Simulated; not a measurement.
Question: These are the eigenvalues of the occupied orbitals of an atom or ion with whole-number occupations (hartree). All-electron calculation, Dirac Kohn-Sham, PBEsol, spin-unpolarised, spherical densities, finite nucleus; Fermi nuclear charge, rms radius of each element as measured or else 0.836 A^(1/3) + 0.57 fm. Program: a radial shooting solver on a logarithmic mesh with Libxc functionals.

1s1/2: -4838.829
2s1/2: -922.7803
2p1/2: -892.7497
2p3/2: -709.2402
3s1/2: -237.1817
3p1/2: -223.1925
3p3/2: -180.3276
3d3/2: -158.1000
3d5/2: -149.6734
4s1/2: -62.57867
4p1/2: -56.11511
4p3/2: -44.63987
4d3/2: -34.35139
4d5/2: -32.28109
4f5/2: -18.72452
4f7/2: -18.16123
5s1/2: -14.55847
5p1/2: -11.93654
5p3/2: -9.04565
5d3/2: -5.19387
5d5/2: -4.76413
6s1/2: -2.49751
6p1/2: -1.73070
6p3/2: -1.28323
5f5/2: -0.66335
5f7/2: -0.60971

Which element is it, and in what charge state? The configuration may be excited. Open shells, if any, fill j = l - 1/2 first.

Answer: Z = 97, berkelium, charge +2: Bk2+ in [Rn] 5f9. The list shows which subshells hold electrons but not how many an open one holds; the 1s level, -4838.8 hartree, gives Z - s = 98.4 by -(Z - s)^2/2, which with screening and relativity narrows Z to a few neighbours, and the depths of the outer levels then fix element, charge and occupations together.

Time and hardware: the calculation behind this needed 0.21 s of wall time on one thread (processor not recorded).
